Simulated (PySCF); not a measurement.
Isopropyl Iodide, C₃H₇I: shieldings with and without spin–orbit coupling

Geometry:
```tsv
atom	x (Å)	y (Å)	z (Å)
C1	-1.437	-0.033	0.116
C2	-0.006	0.440	0.233
C3	1.019	-0.657	0.057
I4	0.362	2.029	-1.229
H5	-1.629	-0.489	-0.867
H6	-2.155	0.786	0.264
H7	-1.627	-0.799	0.888
H8	0.151	0.969	1.184
H9	0.859	-1.428	0.831
H10	2.047	-0.281	0.156
H11	0.922	-1.141	-0.927
```

[PySCF integrals, density fitting: GIAO shieldings; PBE/pcJ-1 (dyall-v2z on I), no solvent, finite nuclei, PBE0-D3(BJ)/def2-SVP geometry]

Equivalent atoms are averaged.

Isotropic shieldings, without relativity:
```csv
atoms,σ (ppm)
I4,3345
C1/C3,146.6
C2,130.8
H5/H6/H7/H9/H10/H11,29.69
H8,27.20
```

Task: Give the shieldings of the two-component calculation and the changes.

Result: 
```csv
atoms,place against the nearest atom past Zn,scalar change,spin change,"σ, full (ppm)"
I4,itself,-113,+1346,4579
C1/C3,2 bonds away,0.0,-0.1,146.5
C2,bonded,-4.0,+30.3,157.1
H5/H6/H7/H9/H10/H11,3 bonds away,-0.01,-0.19,29.48
H8,2 bonds away,-0.08,-0.29,26.83
```

Scalar change: spin-free X2C less non-relativistic. Spin change: spin–orbit X2C less spin-free X2C; at a heavy nucleus it also holds the spin-dependent field terms, which shield all compounds of the element alike (a few ppm at F already). Among H and C the largest spin change is at C2 (bonded): shielded by 30.3 ppm, so its chemical shift falls against a spin-free estimate.

Task: How much does spin–orbit coupling lower the total energy, and what happens to the HOMO–LUMO gap?

Result: With screened-nuclear spin–orbit coupling the energy falls by 33.7 eV, nearly all of it in the cores of the heavy atoms; the gap goes from 4.27 to 3.99 eV.

Cost: 3 timed runs behind this (PBE/pcJ-1 I:dyall-v2z NMR shielding; inputs of 11 atoms) needed 24 s to 2 min of wall time each, on one thread of Arm Neoverse V1. The hosts were shared, so the times are rough.
